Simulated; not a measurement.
The multiplicity was assumed; other spin states weren't computed.

Species: V@Si12 (charge 0, multiplicity 2).

Calculation: r2SCAN-D4/def2-SVP run with an electronic-structure code. No frequencies were computed at this level.

Input:
```yaml
crystal:
  periodic: [false, false, false]
  atoms:
    - { symbol: V, position_ang: [0.0196, -0.0242, 0.0036] }
    - { symbol: Si, position_ang: [2.3935, -0.0032, 1.1973] }
    - { symbol: Si, position_ang: [1.179, 2.0775, 1.1908] }
    - { symbol: Si, position_ang: [-1.1676, 2.0821, 1.1959] }
    - { symbol: Si, position_ang: [-2.4036, -0.0053, 1.1889] }
    - { symbol: Si, position_ang: [-1.2047, -2.0723, 1.197] }
    - { symbol: Si, position_ang: [1.2088, -2.0791, 1.1997] }
    - { symbol: Si, position_ang: [2.4147, 0.0068, -1.2056] }
    - { symbol: Si, position_ang: [1.1974, 2.0852, -1.1812] }
    - { symbol: Si, position_ang: [-1.2035, 2.0774, -1.1905] }
    - { symbol: Si, position_ang: [-2.4096, -0.0016, -1.1917] }
    - { symbol: Si, position_ang: [-1.195, -2.0762, -1.1939] }
    - { symbol: Si, position_ang: [1.1709, -2.0669, -1.2102] }
basis:
  gaussian: { orbitals: def2-svp }
hamiltonian:
  xc: r2scan
  dispersion: d4
relax:
  max_steps: 150
magnetization:
  spin_polarized: true
  initial_magnetization: 1
```

Output:

```
Functional definition: r2SCAN
2734 factors; their error is unknown
mean field evaluation 1: about -120020.9432 eV, gradient 2.1e2 eV
mean field evaluation 2: about -118113.3994 eV, gradient 3.2e2 eV
mean field evaluation 4: about -119331.5006 eV, gradient 3.9e2 eV
mean field evaluation 8: about -120177.9908 eV, gradient 1.1e1 eV
mean field evaluation 16: about -120178.9103 eV, gradient 3.9e-1 eV
mean field evaluation 32: about -120178.9762 eV, gradient 2.0e-5 eV
mean field evaluation 64: about -120175.8697 eV, gradient 1.5e1 eV
mean field evaluation 96: about -120177.2953 eV, gradient 3.6e0 eV
mean field evaluation 128: about -120178.9205 eV, gradient 1.6e-1 eV
mean field -120178.97615228 eV, -4416.4959133607 hartree, gradient 3.2e-8 eV, S^2 0.769052; 10 other end points of the search recorded, 0 dependent functions left out
reference -120178.97616743 eV, -4416.4959139174 hartree; 96, 95 occupied and 151, 152 virtual orbitals, 2734 factors
relax step   1: F+E_penalty+E_count = -120179.33010351 eV  Δ(F+E_penalty+E_count) = +0.000e0 eV  max|allowed force component| = 6.738e-1 eV/Å  Δτ_max = 0.0000 Å  (906 SCF iters, accepted)
these checks for a lower state are left out or cut short: starts, cluster_reference, orbital_swaps, neighbouring_geometries, increment
2734 factors; their error is unknown
mean field evaluation 160: about -120179.4067 eV, gradient 6.2e0 eV
mean field -120179.18849388 eV, -4416.5037167702 hartree, gradient 9.9e-6 eV, S^2 0.765567; 0 other end points of the search recorded, 0 dependent functions left out
reference -120179.18850872 eV, -4416.5037173159 hartree; 96, 95 occupied and 151, 152 virtual orbitals, 2734 factors
relax step   2: F+E_penalty+E_count = -120179.54454119 eV  Δ(F+E_penalty+E_count) = -2.144e-1 eV  max|allowed force component| = 1.667e-1 eV/Å  Δτ_max = 0.1109 Å  (91 SCF iters, accepted)
these checks for a lower state are left out or cut short: starts, cluster_reference, orbital_swaps, neighbouring_geometries, increment
2734 factors; their error is unknown
mean field evaluation 192: about -120179.2010 eV, gradient 4.6e-6 eV
mean field -120179.20099330 eV, -4416.5041761156 hartree, gradient 4.6e-6 eV, S^2 0.765067; 0 other end points of the search recorded, 0 dependent functions left out
reference -120179.20100811 eV, -4416.5041766599 hartree; 96, 95 occupied and 151, 152 virtual orbitals, 2734 factors
relax step   3: F+E_penalty+E_count = -120179.55745162 eV  Δ(F+E_penalty+E_count) = -1.291e-2 eV  max|allowed force component| = 6.643e-2 eV/Å  Δτ_max = 0.0246 Å  (94 SCF iters, accepted)
these checks for a lower state are left out or cut short: starts, cluster_reference, orbital_swaps, neighbouring_geometries, increment
2734 factors; their error is unknown
mean field -120179.20232595 eV, -4416.5042250896 hartree, gradient 9.1e-6 eV, S^2 0.765131; 0 other end points of the search recorded, 0 dependent functions left out
reference -120179.20234077 eV, -4416.5042256342 hartree; 96, 95 occupied and 151, 152 virtual orbitals, 2734 factors
relax step   4: F+E_penalty+E_count = -120179.55874586 eV  Δ(F+E_penalty+E_count) = -1.294e-3 eV  max|allowed force component| = 1.911e-2 eV/Å  Δτ_max = 0.0083 Å  (86 SCF iters, accepted)
these checks for a lower state are left out or cut short: starts, cluster_reference, orbital_swaps, neighbouring_geometries, increment
2734 factors; their error is unknown
mean field evaluation 224: about -120179.2026 eV, gradient 8.1e-6 eV
mean field -120179.20261161 eV, -4416.5042355875 hartree, gradient 8.1e-6 eV, S^2 0.765190; 0 other end points of the search recorded, 0 dependent functions left out
reference -120179.20262643 eV, -4416.5042361321 hartree; 96, 95 occupied and 151, 152 virtual orbitals, 2734 factors
relax step   5: F+E_penalty+E_count = -120179.55900732 eV  Δ(F+E_penalty+E_count) = -2.615e-4 eV  max|allowed force component| = 1.905e-2 eV/Å  Δτ_max = 0.0044 Å  (85 SCF iters, accepted)
these checks for a lower state are left out or cut short: starts, cluster_reference, orbital_swaps, neighbouring_geometries, increment
2734 factors; their error is unknown
mean field -120179.20317312 eV, -4416.5042562224 hartree, gradient 1.4e-5 eV, S^2 0.765414; 0 other end points of the search recorded, 0 dependent functions left out
reference -120179.20318794 eV, -4416.5042567672 hartree; 96, 95 occupied and 151, 152 virtual orbitals, 2734 factors
relax step   6: F+E_penalty+E_count = -120179.55953745 eV  Δ(F+E_penalty+E_count) = -5.301e-4 eV  max|allowed force component| = 3.104e-2 eV/Å  Δτ_max = 0.0112 Å  (84 SCF iters, accepted)
these checks for a lower state are left out or cut short: starts, cluster_reference, orbital_swaps, neighbouring_geometries, increment
2734 factors; their error is unknown
mean field evaluation 256: about -120179.2038 eV, gradient 4.2e-6 eV
mean field -120179.20375460 eV, -4416.5042775913 hartree, gradient 4.2e-6 eV, S^2 0.765975; 0 other end points of the search recorded, 0 dependent functions left out
reference -120179.20376942 eV, -4416.5042781362 hartree; 96, 95 occupied and 151, 152 virtual orbitals, 2734 factors
relax step   7: F+E_penalty+E_count = -120179.56008954 eV  Δ(F+E_penalty+E_count) = -5.521e-4 eV  max|allowed force component| = 5.068e-2 eV/Å  Δτ_max = 0.0233 Å  (88 SCF iters, accepted)
these checks for a lower state are left out or cut short: starts, cluster_reference, orbital_swaps, neighbouring_geometries, increment
2734 factors; their error is unknown
mean field -120179.20467572 eV, -4416.5043114420 hartree, gradient 4.2e-6 eV, S^2 0.766140; 0 other end points of the search recorded, 0 dependent functions left out
reference -120179.20469055 eV, -4416.5043119869 hartree; 96, 95 occupied and 151, 152 virtual orbitals, 2734 factors
relax step   8: F+E_penalty+E_count = -120179.56100801 eV  Δ(F+E_penalty+E_count) = -9.185e-4 eV  max|allowed force component| = 4.305e-2 eV/Å  Δτ_max = 0.0048 Å  (86 SCF iters, accepted)
these checks for a lower state are left out or cut short: starts, cluster_reference, orbital_swaps, neighbouring_geometries, increment
2734 factors; their error is unknown
mean field evaluation 288: about -120179.2057 eV, gradient 2.1e-5 eV
mean field -120179.20566316 eV, -4416.5043477296 hartree, gradient 1.3e-5 eV, S^2 0.767177; 0 other end points of the search recorded, 0 dependent functions left out
reference -120179.20567799 eV, -4416.5043482747 hartree; 96, 95 occupied and 151, 152 virtual orbitals, 2734 factors
relax step   9: F+E_penalty+E_count = -120179.56200722 eV  Δ(F+E_penalty+E_count) = -9.992e-4 eV  max|allowed force component| = 2.971e-2 eV/Å  Δτ_max = 0.0320 Å  (86 SCF iters, accepted)
these checks for a lower state are left out or cut short: starts, cluster_reference, orbital_swaps, neighbouring_geometries, increment
2734 factors; their error is unknown
mean field -120179.20592416 eV, -4416.5043573214 hartree, gradient 3.3e-6 eV, S^2 0.766556; 0 other end points of the search recorded, 0 dependent functions left out
reference -120179.20593899 eV, -4416.5043578663 hartree; 96, 95 occupied and 151, 152 virtual orbitals, 2734 factors
relax step  10: F+E_penalty+E_count = -120179.56230000 eV  Δ(F+E_penalty+E_count) = -2.928e-4 eV  max|allowed force component| = 2.885e-2 eV/Å  Δτ_max = 0.0220 Å  (94 SCF iters, accepted)
these checks for a lower state are left out or cut short: starts, cluster_reference, orbital_swaps, neighbouring_geometries, increment
2734 factors; their error is unknown
mean field evaluation 320: about -120179.2064 eV, gradient 4.0e-5 eV
mean field -120179.20635681 eV, -4416.5043732210 hartree, gradient 1.3e-5 eV, S^2 0.766705; 0 other end points of the search recorded, 0 dependent functions left out
reference -120179.20637164 eV, -4416.5043737660 hartree; 96, 95 occupied and 151, 152 virtual orbitals, 2734 factors
relax step  11: F+E_penalty+E_count = -120179.56269363 eV  Δ(F+E_penalty+E_count) = -3.936e-4 eV  max|allowed force component| = 1.269e-2 eV/Å  Δτ_max = 0.0066 Å  (81 SCF iters, accepted)
these checks for a lower state are left out or cut short: starts, cluster_reference, orbital_swaps, neighbouring_geometries, increment
2734 factors; their error is unknown
mean field -120179.20645079 eV, -4416.5043766746 hartree, gradient 1.4e-5 eV, S^2 0.766799; 0 other end points of the search recorded, 0 dependent functions left out
reference -120179.20646562 eV, -4416.5043772196 hartree; 96, 95 occupied and 151, 152 virtual orbitals, 2734 factors
relax step  12: F+E_penalty+E_count = -120179.56279138 eV  Δ(F+E_penalty+E_count) = -9.776e-5 eV  max|allowed force component| = 6.283e-3 eV/Å  Δτ_max = 0.0040 Å  (78 SCF iters, accepted)
2734 factors; their error is unknown
mean field evaluation 352: about -120179.5022 eV, gradient 6.8e-1 eV
mean field evaluation 384: about -120179.1331 eV, gradient 5.0e-1 eV
mean field evaluation 416: about -120178.8315 eV, gradient 3.4e-1 eV
mean field -120179.20645079 eV, -4416.5043766746 hartree, gradient 1.4e-5 eV, S^2 0.766799; 11 other end points of the search recorded, 0 dependent functions left out
reference -120179.20646562 eV, -4416.5043772196 hartree; 96, 95 occupied and 151, 152 virtual orbitals, 2734 factors
Total energy: -120179.56280622 eV, -4416.5174724950 hartree
Atom 0 at    -0.000170     0.000114     0.000153 Å, force    -0.000740    -0.000814    -0.001082 eV/Å
Atom 1 at     2.331032     0.004287     1.197048 Å, force    -0.000068    -0.000137     0.003507 eV/Å
Atom 2 at     1.224718     2.066733     1.235169 Å, force    -0.000250    -0.003724    -0.006283 eV/Å
Atom 3 at    -1.104640     2.029020     1.160383 Å, force    -0.003810    -0.001830     0.002590 eV/Å
Atom 4 at    -2.312565    -0.047361     1.175111 Å, force     0.001566    -0.002672    -0.000240 eV/Å
Atom 5 at    -1.158993    -2.080675     1.201954 Å, force    -0.001263     0.001655     0.002978 eV/Å
Atom 6 at     1.176689    -2.049239     1.220294 Å, force    -0.003021    -0.001628    -0.004051 eV/Å
Atom 7 at     2.313349     0.045967    -1.175318 Å, force    -0.003009     0.004603    -0.001083 eV/Å
Atom 8 at     1.157914     2.078527    -1.201745 Å, force     0.002664     0.001039    -0.001607 eV/Å
Atom 9 at    -1.177923     2.050567    -1.220023 Å, force     0.003736    -0.001862     0.000311 eV/Å
Atom 10 at    -2.331785    -0.003670    -1.197321 Å, force    -0.000457     0.001776    -0.001185 eV/Å
Atom 11 at    -1.223634    -2.065093    -1.234954 Å, force     0.001623     0.003994     0.005216 eV/Å
Atom 12 at     1.105909    -2.028976    -1.160650 Å, force     0.003028    -0.000400     0.000929 eV/Å
Dipole moment:    -0.000672     0.000568     0.000182 e Å
```

Cost: very roughly 100 core-minutes.
